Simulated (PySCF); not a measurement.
All values below come from PBE0-D4/def2-TZVP // PBE0-D4/def2-SVP (PySCF). All species are isolated molecules in the gas phase. One relaxed conformer stands for a flexible species; it need not be the lowest. Excitations are Tamm–Dancoff values on a coarser integration grid. The basis has no diffuse functions, so Rydberg states are missing or too high.

Reference species (SMILES): `COC(OC)(OC)OC` (neutral, multiplicity 1).

```json
{
  "HOMO": "-7.96 eV",
  "T1 excitation (TDA)": "8.08 eV"
}
```

Changed species: `COC([SiH3])(OC)OC` (1 of 4 OCH3 replaced by SiH3; the reference has 0 of 4 OCH3 replaced by SiH3).

Q: Predict the effect on the HOMO and T1 excitation (TDA).

A: the HOMO rises by 0.68 eV, to -7.28 eV; the T1 excitation (TDA) drops by 1.63 eV, to 6.45 eV.
